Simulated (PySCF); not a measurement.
Results of a calculation; reference values are marked as such.
**C2H8ClGeOSi**

C2H8ClGeOSi is a small molecule (built as: Ge site whose three back bonds go to CH2SiH3, OH, Cl; end group CH2), neutral, doublet. The structure, one conformer, was relaxed in the gas phase by PBE0-D3(BJ)/def2-SVP. No frequency run checks that it is a minimum.

SMILES: [CH2][Ge]([OH])([Cl])[CH2][SiH3]

```xyz
14

Ge   -0.141    0.457    0.964
C     0.493   -1.108    0.026
Si    0.914   -0.841   -1.790
O    -0.493   -0.052    2.625
Cl    1.499    1.889    1.036
C    -1.643    1.351    0.191
H    -0.290   -1.879    0.115
H     1.381   -1.470    0.569
H    -0.309   -0.405   -2.534
H     1.960    0.214   -1.937
H     1.410   -2.112   -2.400
H    -0.597    0.690    3.231
H    -1.597    1.805   -0.804
H    -2.589    1.448    0.733
```
Atoms count from 1 in this order.

EPR values by unrestricted B3LYP, IGLO-III on C Cl O Si, def2-TZVP-core on Ge, pcH-1 on H (-core: s and p functions uncontracted, three tight s functions added).

(1) Predict g and the largest hyperfine couplings. Where does the spin sit?

(2) How do the isotropic couplings move with BHandHLYP?

Answers

(1) g = 1.9983, 2.0028, 2.0035. The spin sits on C6 (107 %, bonded to 1 Ge + 2 H) by Mulliken populations.
| atom | isotope | isotropic (MHz) | dipolar, principal values (MHz) |
| --- | --- | --- | --- |
| C6 | 13C | 84.5 | -76.7, -75.5, 152.1 |
| H14 | 1H | -59.9 | -37.0, -1.0, 38.0 |
| H13 | 1H | -59.4 | -36.9, -1.3, 38.1 |
| Ge1 | 73Ge | 20.0 | -1.4, -0.4, 1.8 |
| Cl5 | 35Cl | 8.5 | -6.0, -5.9, 11.9 |
| C2 | 13C | 10.9 | -1.6, -1.6, 3.2 |

(2) C6 84.5 to 107.5 MHz, H14 -59.9 to -69.6 MHz, H13 -59.4 to -68.7 MHz, Ge1 20.0 to 24.9 MHz.

Hyperfine couplings lack scalar relativity, which matters from Cu on.

The 2 runs behind this took 3.7 min in all, one thread each of AMD EPYC 9R45 96-Core on a shared host, launched as `OMP_NUM_THREADS=1 python cluster_run.py task.json out`.
